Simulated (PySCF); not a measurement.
# Computed properties of Si(F)2(Me)2 (C2H6F2Si), SMILES C[Si](C)(F)F

Si(F)2(Me)2 (C2H6F2Si), SMILES C[Si](C)(F)F. Geometry optimised at ωB97X-D3(BJ)/def2-SVP. Other conformers were not sampled. All values are computed for the isolated molecule unless a solvent is named; none is compared with measurement here.

**Structure.** The optimised structure has C2v symmetry. All 27 harmonic modes at ωB97X-D3(BJ)/def2-SVP (PySCF) are real, so it is a minimum. With heavy atoms numbered as in [CH3:1][Si:2]([CH3:3])([F:4])[F:5], the shortest bond between them is Si2–F5 at 1.626 Å and the longest Si2–C3 at 1.851 Å.

**Vibrations.** The strongest infrared lines (harmonic, unscaled, degenerate partners summed) lie at 968 cm⁻¹ (208 km/mol, Si 50 %, F 36 %, H 10 %), 924 cm⁻¹ (201 km/mol, Si 43 %, F 29 %, H 19 %, C 9 %), 836 cm⁻¹ (187 km/mol, Si 45 %, H 29 %, C 25 %). The softest mode is at 126 cm⁻¹ and the zero-point energy is 50.3 kcal/mol.

**Electronic structure.** r2SCAN/def2-TZVP (PySCF) places the frontier levels at -7.94 and 0.89 eV, a gap of 8.83 eV, and gives a dipole moment of 2.47 D and a mean polarisability of 47.1 bohr³. PBE/def2-TZVP (PySCF) at the same geometry gives -7.61 and 0.09 eV, so its gap is 1.13 eV narrower. An orbital gap is neither the optical nor the fundamental gap.

**Excitations.** TDDFT-M06-2X/def2-SVPD (PySCF) has S1 at 8.43 eV (147 nm, f = 0.103, bright); the most intense of the 10 singlets computed lies at 10.43 eV (f = 0.10). T1 (TDA) is at 8.26 eV. TDDFT-PBE/def2-SVPD (PySCF) puts S1 at 7.42 eV. No vertical singlet excitation falls in the visible range (under 3.1 eV).

**NMR.** GIAO shifts at KT2/pcSseg-1 (PySCF) (non-relativistic, atoms alike by connectivity averaged): ¹³C at -0.2 ppm against TMS; ¹H at 0.5 ppm against TMS; ²⁹Si at 23.0 ppm against TMS; ¹⁹F at -175.6 ppm against CFCl3.
